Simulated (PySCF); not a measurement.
# Finite-field polarisability of Ag⁺ (silver, charge +1)

[Kr] 4d10, closed-shell 1S. Calculation: PySCF 2.14, in x2c-TZVPPall with one added diffuse shell each of s, p, d, f type (9s7p7d3f1g, 95 functions); scalar relativity by spin-free X2C-1e. Frozen: [Kr]. Energy changes in a uniform field (μhartree):

```csv
axis,F (au),HF,MP2,CCSD,CCSD(T)
x,0.0048,-100.574,-110.192,-106.540,-108.845
x,0.0096,-402.427,-440.958,-426.329,-435.567
```

Derive α along x at CCSD(T) from the two fields.

With ΔE = −αF²/2 − γF⁴/24, α = −(16 ΔE(F) − ΔE(2F))/(6F²) = 9.447 bohr³.

And the mean polarisability at each level?

HF 8.729, MP2 9.564, CCSD 9.247, CCSD(T) 9.447 bohr³.
